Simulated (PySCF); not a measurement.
# Cu(NCMe)H: computed shieldings and shifts

Cu(NCMe)H, C2H4CuN.

Geometry (Å), atoms numbered from 1 in this order:
```xyz
8

Cu   -0.0113    0.0074   -2.8073
N    -0.0178   -0.0054   -0.9277
C    -0.0061   -0.0045    0.2275
C     0.0063   -0.0047    1.6748
H     0.2711    0.9952    2.0482
H     0.7448   -0.7312    2.0439
H    -0.9872   -0.2783    2.0586
H     0.0002    0.0214   -4.3180
```

GIAO calculations in PySCF 2.14 on the PBE0-D3(BJ)/def2-SVP structure: isolated species, non-relativistic, equivalent atoms averaged; basis pcSseg-1 (pcSseg-2 on Cu).

Question: Give the isotropic shieldings (ppm) with B3LYP, PBE, PBE0.

Answer: 
```json
{"atoms": "Cu1", "environment": "Cu bonded to N, H", "B3LYP": "1068", "PBE": "833", "PBE0": "1128"}
{"atoms": "N2", "environment": "nitrogen bonded to C, Cu", "B3LYP": "22.0", "PBE": "33.3", "PBE0": "25.9"}
{"atoms": "C3", "environment": "carbon bonded to C, N", "B3LYP": "70.0", "PBE": "79.6", "PBE0": "72.6"}
{"atoms": "C4", "environment": "carbon bonded to C, 3 H", "B3LYP": "178.5", "PBE": "179.0", "PBE0": "183.1"}
{"atoms": "H5/H6/H7", "environment": "hydrogen on a carbon bonded to C", "B3LYP": "29.31", "PBE": "29.15", "PBE0": "29.18"}
{"atoms": "H8", "environment": "hydrogen on a Cu bonded to N", "B3LYP": "31.64", "PBE": "31.95", "PBE0": "31.32"}
{"atoms": "HOMO–LUMO gap (eV)", "environment": "–", "B3LYP": "4.72", "PBE": "3.12", "PBE0": "5.07"}
```

Question: And the chemical shifts, against references computed in the same way?

Answer: 
```json
{"atoms": "N2", "nucleus, reference": "15N, NH3", "B3LYP": "241.6", "PBE": "231.7", "PBE0": "239.8"}
{"atoms": "C3", "nucleus, reference": "13C, TMS", "B3LYP": "109.2", "PBE": "100.5", "PBE0": "111.8"}
{"atoms": "C4", "nucleus, reference": "13C, TMS", "B3LYP": "0.8", "PBE": "1.0", "PBE0": "1.3"}
{"atoms": "H5/H6/H7", "nucleus, reference": "1H, TMS", "B3LYP": "2.07", "PBE": "2.04", "PBE0": "2.09"}
{"atoms": "H8", "nucleus, reference": "1H, TMS", "B3LYP": "-0.26", "PBE": "-0.76", "PBE0": "-0.05"}
```

Question: Which part of the shielding of Cu1 depends on the functional?

Answer: Diamagnetic: B3LYP 2403, PBE 2402, PBE0 2403 ppm; paramagnetic: B3LYP -1335, PBE -1569, PBE0 -1275 ppm. The diamagnetic part, set mainly by inner electrons, hardly moves; the paramagnetic part goes with low-lying magnetically allowed excitations and carries the spread.

Question: What couplings does PBE/pcJ-1 (pcSseg-1 on Cu) give?

Answer: 1J(C4,H5) = 131.7, 1J(C3,C4) = 64.2, 1J(N2,C3) = -31.0, 2J(N2,H8) = -29.8, 2J(H5,H6) = -16.0, 2J(C3,H5) = -8.6, 3J(C3,H8) = 8.8 Hz (averaged over equivalent pairs; isotopes 13C, 1H, 15N).

Experimental scales use liquid or dissolved standards, which lie at an offset from isolated NH3 (liquid NH3: subtract about 20 ppm). Unscaled 15N shifts of sp2 nitrogen come out 20 to 40 ppm too high even then.

Wall-clock times with 8 atoms in the input: B3LYP/pcSseg-1 Cu:pcSseg-2 NMR shielding, 9.4 s; PBE0/pcSseg-1 Cu:pcSseg-2 NMR shielding, 12 s; PBE/pcSseg-1 Cu:pcSseg-2 NMR shielding, 17 s; PBE/pcJ-1 Cu:pcSseg-1 indirect spin-spin coupling, 21 s. They ran on one thread (processor not recorded). This isn't a like-for-like benchmark.
